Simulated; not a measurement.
All-electron atom: As+ in [Ar] 3d9 4s2 4p2 5p1 (not the ground configuration). Method: scalar-relativistic Kohn-Sham, exchange-only PBE, spin-unpolarised, spherical densities, point nucleus; computed with a radial shooting solver on a logarithmic mesh with Libxc functionals.

Unscreened Slater integrals over Kohn-Sham orbitals (cm^-1). Empty in this configuration: 5s.

F0(5p,5p): 34175
F2(5p,5p): 18341
F0(5p,4p): 43676
F2(5p,4p): 10481
G0(5p,4p): 2528.1
G2(5p,4p): 3252.9
F0(5p,4s): 44484
G1(5p,4s): 4048.5
F0(5p,3d): 47191
F2(5p,3d): 3701.4
G1(5p,3d): 1140.8
G3(5p,3d): 1080.3
F0(5p,5s): 37508
G1(5p,5s): 22841
F0(4p,4p): 95843
F2(4p,4p): 50303
F0(4p,4s): 103420
G1(4p,4s): 68605
F0(4p,3d): 124590
F2(4p,3d): 26222
G1(4p,3d): 9133.7
G3(4p,3d): 8297.0
F0(4p,5s): 52863
G1(4p,5s): 5103.3
F0(4s,4s): 113440
F0(4s,3d): 144270
G2(4s,3d): 13215
F0(4s,5s): 53998
G0(4s,5s): 2930.6
F0(3d,3d): 310290
F2(3d,3d): 147480
F4(3d,3d): 92552
F0(3d,5s): 57961
G2(3d,5s): 1635.6
F0(5s,5s): 42610

Derived for the open shells (J is the average intra-shell exchange parameter used in DFT+U). 3d: Racah B = F2/49 - 5 F4/441 = 1960 cm^-1, C = 35 F4/441 = 7345 cm^-1, C/B = 3.75, F4/F2 = 0.628, J = (F2 + F4)/14 = 17140 cm^-1. 4p: J = F2/5 = 10060 cm^-1; in LS coupling 1D lies 6 F2/25 = 12070 cm^-1 above 3P. 5p: J = F2/5 = 3668 cm^-1.

Time and hardware: the calculation behind this took 0.11 s of wall time on one thread (processor not recorded).
